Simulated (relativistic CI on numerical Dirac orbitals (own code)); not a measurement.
Radial Dirac CI calculation of Fe.

Command:

```sh
python run_levels.py task.json out
```

Input:

```
atom Fe  Z=26  charge=0  electrons=26
nucleus A=56  rms_radius_fm=3.7377
hamiltonian dirac-coulomb  breit=on  qed=on  c_scale=1
orbitals kli  potential=per-configuration
slater_scale 1
correlation none
mixing on
grid step=0.0125 r_max=149
scf mixing=0.001 start=green max_iterations=83 tolerance=2e-08 node_fill=0.05
configurations
  [Ar] 3d6 4s2
  [Ar] 3d7 4s
  [Ar] 3d8
  [Ar] 3d7 4p
  [Ar] 3d7 4d
end
```

Output:

```
SCF 1: [Ar] 3d6 4s2
 iter      energy (Ha)   residual   last orbital (Ha)
    1     -1270.706399   5.31e-01     -0.34462
    2     -1270.708957   5.30e-01     -0.34444
    3     -1271.266988   1.40e-01     -0.26901
    4     -1271.286777   1.76e-01     -0.27576
    5     -1271.243415   1.84e-01     -0.26474
    6     -1271.296341   1.58e-01     -0.26035
    7     -1271.374896   3.33e-02     -0.26815
    8     -1271.374860   3.56e-02     -0.26834
    9     -1271.374996   9.53e-03     -0.26325
   10     -1271.374331   3.09e-03     -0.26138
   11     -1271.374432   1.70e-03     -0.26154
   12     -1271.374528   5.63e-04     -0.26245
   13     -1271.374520   4.19e-04     -0.26242
   14     -1271.374515   2.06e-04     -0.26237
   15     -1271.374505   4.58e-05     -0.26233
   16     -1271.374505   3.43e-05     -0.26233
   17     -1271.374505   3.33e-07     -0.26234
   18     -1271.374505   2.43e-07     -0.26234
   19     -1271.374505   9.18e-08     -0.26234
   20     -1271.374505   2.01e-09     -0.26234
SCF 2: [Ar] 3d7 4s
 iter      energy (Ha)   residual   last orbital (Ha)
    1     -1270.204664   6.74e-01     -0.34462
    2     -1270.209598   6.73e-01     -0.34435
    3     -1270.976981   3.87e-01     -0.24260
    4     -1271.253074   2.09e-01     -0.26179
    5     -1271.251510   2.03e-01     -0.26061
    6     -1271.251215   2.02e-01     -0.26045
    7     -1271.243591   1.87e-01     -0.25862
    8     -1271.247276   1.90e-01     -0.26009
      ... 146 steps not shown
SCF 5: [Ar] 3d7 4d
 iter      energy (Ha)   residual   last orbital (Ha)
    1     -1270.181239   6.09e-01     -0.05663
    2     -1270.185499   6.08e-01     -0.05663
    3     -1271.085104   1.58e-01     -0.05459
    4     -1271.107466   1.98e-01     -0.05487
    5     -1271.018504   2.45e-01     -0.05429
    6     -1271.166163   7.96e-02     -0.05424
    7     -1271.189883   4.07e-02     -0.05418
    8     -1271.189687   4.28e-02     -0.05418
    9     -1271.190858   1.65e-02     -0.05397
   10     -1271.190883   1.07e-02     -0.05394
   11     -1271.190742   3.00e-03     -0.05392
   12     -1271.190660   7.32e-04     -0.05391
   13     -1271.190671   1.00e-03     -0.05391
   14     -1271.190647   4.42e-04     -0.05391
   15     -1271.190637   3.93e-05     -0.05390
   16     -1271.190639   2.80e-05     -0.05390
   17     -1271.190638   1.64e-05     -0.05390
   18     -1271.190637   4.53e-07     -0.05391
   19     -1271.190637   4.00e-07     -0.05391
   20     -1271.190637   1.12e-07     -0.05391
   21     -1271.190637   5.40e-09     -0.05391
orbital energies (Ha): 2p1/2 -26.0645  2p3/2 -25.6063  3s -3.5657  3p1/2 -2.3516  3p3/2 -2.2960  3d3/2 -0.3758  3d5/2 -0.3702  4s -0.2623
configuration averages (Ha): Dirac-Coulomb, Breit, QED
  3d6 4s2                      -1271.374505    0.467457    0.312970
  3d7 4s                       -1271.349168    0.467050    0.312789
  3d8                          -1271.205470    0.466740    0.312653
  3d7 4p                       -1271.252209    0.466937    0.312671
  3d7 4d                       -1271.190637    0.466862    0.312666
levels: no., configuration, term, J, E (cm-1), weight
   1 3d6 4s2                5D   4                0.0  1.00
   2 3d6 4s2                5D   3              406.6  1.00
   3 3d6 4s2                5D   2              692.6  1.00
   4 3d6 4s2                5D   1              876.4  1.00
   5 3d6 4s2                5D   0              966.4  1.00
   6 3d7 4s                 5F   5            15195.2  1.00
   7 3d7 4s                 5F   4            15639.1  1.00
   8 3d7 4s                 5F   3            15986.7  1.00
   9 3d7 4s                 5F   2            16242.6  1.00
  10 3d7 4s                 5F   1            16410.9  1.00
  11 3d6 4s2                3H   6            20907.5  1.00
  12 3d6 4s2                3H   5            21141.6  0.99
  13 3d6 4s2                3H   4            21316.7  0.99
  14 3d6 4s2                3P   2            22358.2  0.96
lowest total energy -1270.742235 Ha
end: converged
```

Against the reference input this run has: SCF mixing 0.001. The reference run ends at -1270.742235 Ha with Breit and QED terms. The iteration limit was 83 against 150. The change (SCF mixing 0.001) leaves the energy and the levels as they were.

With so few configurations and no correlation, terms lie too far apart (by 10 to 50 % or more near neutrality), their order can be wrong, and levels of other configurations are missing. Terms and fine structure of an open d or f shell near neutrality can be off by tens of per cent either way.
